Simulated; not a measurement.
Results of a calculation; reference values are marked as such.
Trend from Mn2+ to Bh2+: ionisation energy by Delta-SCF between NIST ground configurations, and size. Code: a radial shooting solver on a logarithmic mesh with Libxc functionals. Model: Dirac Kohn-Sham, PBEsol, spin-unpolarised, spherical densities, finite nucleus; open shells are shared between the two j in proportion to 2j + 1; Fermi nuclear charge, rms radius of each element as measured or else 0.836 A^(1/3) + 0.57 fm.

species,configuration,configuration of the ion,IE (eV),NIST (eV),kind,-e(HOMO) (eV),outermost,<r> outermost (bohr)
Mn2+,[Ar] 3d5,[Ar] 3d4,32.480,33.67,exp.,24.231 (3d5/2),3d5/2,1.15
Tc2+,[Kr] 4d5,[Kr] 4d4,28.688,29.550,semi-emp.,22.366 (4d5/2),4d5/2,1.62
Re2+,[Xe] 4f14 5d5,[Xe] 4f14 5d4,27.151,27,theory,21.048 (5d5/2),5d5/2,1.80
Bh2+,[Rn] 5f14 6d4 7s1,[Rn] 5f14 6d4,26.930,26.7,semi-emp.,20.876 (6d5/2),7s1/2,2.57

Reference values: NIST Atomic Spectra Database (exp. = measured, semi-emp. = semi-empirical, theory = theoretical value adopted there). Spin polarisation and multiplet splitting are left out, so open shells lie too high by an amount that depends on their filling. Sharing an open shell by 2j + 1 raises it above the true ground level by a part of the spin-orbit splitting, which enters the differences from NIST.

Beside tabulated values, note that spin-unpolarised runs miss the spin-polarisation part of the exchange energy of open shells.

Cost: 8 timed runs behind this needed 0.07 to 0.2 s of wall time each (median 0.12 s), on one thread (processor not recorded).
